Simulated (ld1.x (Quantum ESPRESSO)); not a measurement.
Pseudopotential generation for Ta (Z = 73): RRKJ, PBE, scalar-relativistic.

```
Element                 : Ta
Generator               : ld1.x (Quantum ESPRESSO) 7.5
Type                    : norm-conserving RRKJ (Kleinman–Bylander form)
Functional              : PBE
Relativity              : scalar-relativistic
Frozen core             : [Kr] 4d10
Valence charge          : 27
Reference configuration : 4f14 5s2 5p6 5d3 6s2 6p0
Partial waves           : 5s (bound): rc 1.70 bohr; 5p (bound): rc 2.15 bohr; 4f (bound): rc 1.00 bohr; 5d (bound): rc 2.60 bohr
Local potential         : the d channel
Core correction         : a·sin(br)/r model core, default radius (core density twice the valence density)
rho0                    : 0.01
```

Occupied shells without a wave of their own: 6s. They enter only through the test configuration that unscreens the potential, and ld1.x also counts them in the model core charge.

All-electron outer shells of the reference configuration (PBE, scalar-relativistic, ld1.x):

```csv
shell,level (eV),outermost node (bohr),outermost maximum (bohr)
4p,-400.93,0.24,0.45
4d,-222.19,0.22,0.46
5s,-73.00,0.54,0.98
5p,-39.40,0.58,1.13
4f,-24.70,–,0.44
6s,-5.44,1.32,2.78
5d,-3.59,0.65,1.58
6p,-1.39,1.60,3.89
```

Q: Is a potential produced?

A: No. ld1.x (Quantum ESPRESSO) 7.5 stopped with "run_pseudo: Errors in PS-KS equation": the pseudo-atom solver did not find the valence states with the expected number of nodes, which is the usual sign of a ghost state. Before that it printed "Warning: n=2, l=0 expected 1 nodes, found 2".

Time and hardware: the run behind this lasted 1.2 s of wall time on one thread (processor not recorded).
